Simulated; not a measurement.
```yaml
crystal:
  periodic: [false, false, false]
  atoms:
    - {symbol: O, position_ang: [0.147456, 0.137885, 3.154371]}
    - {symbol: C, position_ang: [0.096900, -1.343060, 0.911482]}
    - {symbol: Al, position_ang: [-0.486496, 0.685163, -2.133209]}
    - {symbol: F, position_ang: [-1.581288, -0.482219, -4.792798]}
    - {symbol: Cl, position_ang: [0.414644, 4.528819, -2.005827]}
    - {symbol: H, position_ang: [1.238036, 1.566854, 2.905191]}
    - {symbol: H, position_ang: [1.805887, -2.514120, 0.729414]}
    - {symbol: H, position_ang: [-1.460906, -2.687035, 1.125742]}
basis:
  gaussian: {orbitals: def2-TZVPP}
hamiltonian: {xc: {name: B2GP-PLYP}}
```

```sh
$ dft run in.yaml --threads 2 --pin off --events-out ev --progress --plain --max-ram 4352MiB
```

It prints (some lines left out):

```
Functional definition: B2GP-PLYP
1310 factors; integrals over basis functions are off by at most 8.7e-4 eV
mean field evaluation 1: about -24895.7678 eV, gradient 8.6e1 eV
mean field evaluation 2: about -24895.7955 eV, gradient 8.6e1 eV
mean field evaluation 4: about -24843.2354 eV, gradient 1.4e2 eV
mean field evaluation 8: about -24920.6164 eV, gradient 8.9e0 eV
mean field evaluation 16: about -24921.2135 eV, gradient 3.3e-1 eV
mean field evaluation 32: about -24921.2027 eV, gradient 3.6e-1 eV
mean field -24921.21428542 eV, -915.8377327836 hartree, gradient 3.5e-6 eV, S^2 0.000000; 6 other end points of the search recorded, 0 dependent functions left out; unrestricted orbitals would lower it
13 core orbitals not correlated: weight in the atoms' cores, before any rotation towards them, 1.000 or more for the frozen orbitals, at most 0.000 for the correlated occupied ones
reference -24921.21446640 eV, -915.8377394344 hartree; 15, 15 occupied and 191, 191 virtual orbitals, 1310 factors
second order -42.79551786 eV of doubles, -0.00000000 eV of singles
Total energy: -24936.62085283 eV, -916.4039136929 hartree
```

In this input the coordinates are in bohr but typed as ångström. Self-consistency was reached. The result belongs to that input, not to the molecule as meant.
